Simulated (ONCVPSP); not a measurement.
Am: one change to an ONCV potential, before and after

Am, optimised norm-conserving Vanderbilt (ONCV), made with ONCVPSP 4.0.1 (LDA (Perdew-Zunger), scalar-relativistic). Core [Xe] 4f14 5d10 5f7, reference 6s2 6p6 7s0.5 (charge +1.5). Waves: 6s+7s: rc 2.10 bohr, ncon 4, nbas 8, qcut 4.9 1/bohr, 2 projectors; 6p: rc 1.65 bohr, ncon 5, nbas 9, qcut 5.3 1/bohr, 2 projectors, debl 0.5 Ha; d scattering state at 0.05 Ha: rc 1.85 bohr, ncon 4, nbas 8, qcut 5.4 1/bohr, 2 projectors, debl 3 Ha. Local part: polynomial inside 1.45 bohr (lpopt 5, dvloc0 0 Ha). Core correction: none.

In the p channel the program set the typed energies aside and used -1.212, 0.250 Ha.

All-electron outer shells of the reference configuration (LDA (Perdew-Zunger), scalar-relativistic, ld1.x):

| shell | level (eV) | outermost node (bohr) | outermost maximum (bohr) |
| --- | --- | --- | --- |
| 6p | -32.99 | 0.83 | 1.52 |
| 5f | -12.57 | 0.41 | 0.96 |
| 7s | -12.15 | 1.65 | 3.15 |

Change: functional PBE. In the p channel the program set the typed energies aside and used -1.203, 0.250 Ha.

Cutoffs: the cutoffs (Ha) at which the residual kinetic energy of the hardest occupied pseudo-wave falls to 1 and 0.1 mHa per electron; they do not see the model core or the augmentation charge, which bear on the density cutoff. Errors are all-electron minus pseudo energies relative to the spin-unpolarised reference configuration.

Problem. What does the change do?

Solution. The potential gets neither clearly harder nor softer (17 Ha and 56 Ha → 17 Ha and 50 Ha); the bound ghost in s disappears; the number of tests with a reliable result goes from 4 to 0.

| quantity | base | changed |
| --- | --- | --- |
| cutoff, loose | 17 Ha | 17 Ha |
| cutoff, tight | 56 Ha | 50 Ha |
| loose cutoff by channel | s 10 Ha, p 17 Ha | s 10 Ha, p 17 Ha |
| bound ghosts | s | none |
| GHOST(+) flags under 300 eV | p at 94.9 eV, d at 164.7 eV | p at 96.2 eV, d at 165.3 eV |
| tests with a reliable result | 4 of 4 | 0 of 4 |
| s: phases at 2.13 bohr within 0.05 rad from the reference energy up to (Ha; the scan ends near 5) | to the end of the scan | to the end of the scan |
| p: phases at 1.67 bohr within 0.05 rad from the reference energy up to (Ha; the scan ends near 5) | 2.9 | 3.0 |
| d: phases at 1.88 bohr within 0.05 rad from the reference energy up to (Ha; the scan ends near 5) | 4.9 | 4.9 |

 A true bound ghost makes a file unfit for plane-wave use even where its test errors are small: the radial tests pick states by their node count and pass the ghost by.

The phases are scanned on a grid, which can step over a narrow ghost, so a range of agreement may be shorter than given.

Time and hardware: of two timed runs behind this, the shorter needed 3.9 s of wall time and the longer 4.6 s, on one thread (processor not recorded).
